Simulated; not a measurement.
Input (MP2/def2-TZVP):

Input:
```yaml
crystal:
  periodic: [false, false, false]
  atoms:
    - {symbol: N, position_ang: [-0.05786237, -0.03195295, -0.51104199]}
    - {symbol: N, position_ang: [-0.06063369, -0.00522076, 0.65553282]}
    - {symbol: H, position_ang: [0.82947243, 0.26021596, -1.01143575]}
basis:
  gaussian:
    orbitals: def2-TZVP
magnetization: {spin_polarized: true, initial_magnetization: 1}
correlation: {method: mp2, electrons: outside_noble_gas}
relax: {f_tol: 0.003, max_steps: 100}
```

End of the output:

```
the calculation of the forces begins
relax step   6: F+E_penalty+E_count = -2988.60106578 eV  Δ(F+E_penalty+E_count) = -8.938e-6 eV  max|allowed force component| = 3.292e-3 eV/Å  Δτ_max = 0.0002 Å  (31 SCF iters, accepted)
these checks for a lower state are left out or cut short: starts, cluster_reference, orbital_swaps, neighbouring_geometries, increment
integrals: 0.02 GiB planned
493 factors; integrals over basis functions are off by at most 2.9e-4 eV
mean field: 0.11 GiB planned
mean field -2978.84329448 eV, -109.4704719397 hartree, gradient 1.7e-6 eV, S^2 0.806858; 0 other end points of the search recorded, 0 dependent functions left out
2 core orbitals not correlated
reference -2978.84329448 eV, -109.4704719397 hartree; 6, 5 occupied and 60, 61 virtual orbitals, 493 factors
densities: 0.10 GiB planned
second order -9.75777036 eV of doubles, -0.00000000 eV of singles
the calculation of the forces begins
relax step   7: F+E_penalty+E_count = -2988.60106484 eV  Δ(F+E_penalty+E_count) = +9.331e-7 eV  max|allowed force component| = 1.995e-4 eV/Å  Δτ_max = 0.0000 Å  (30 SCF iters, accepted)
these checks for a lower state are left out or cut short: cluster_reference
integrals: 0.02 GiB planned
493 factors; integrals over basis functions are off by at most 2.9e-4 eV
mean field: 0.11 GiB planned
mean field evaluation 96: about -2978.7300 eV, gradient 1.0e0 eV
mean field -2978.84329448 eV, -109.4704719397 hartree, gradient 1.7e-6 eV, S^2 0.806858; 3 other end points of the search recorded, 0 dependent functions left out
2 core orbitals not correlated
reference -2978.84329448 eV, -109.4704719397 hartree; 6, 5 occupied and 60, 61 virtual orbitals, 493 factors
densities: 0.10 GiB planned
second order -9.75777036 eV of doubles, -0.00000000 eV of singles
the calculation of the forces begins
Total energy: -2988.60106484 eV, -109.8290633864 hartree
Atom 0 at    -0.040306    -0.025485    -0.491969 Å, force     0.000057     0.000015    -0.000199 eV/Å
Atom 1 at    -0.072712    -0.009516     0.648919 Å, force    -0.000002     0.000003     0.000160 eV/Å
Atom 2 at     0.823994     0.258043    -1.023895 Å, force    -0.000055    -0.000018     0.000040 eV/Å
Dipole moment:     0.280528     0.088584    -0.317652 e Å
Checks for a lower state left out: cluster_reference
```
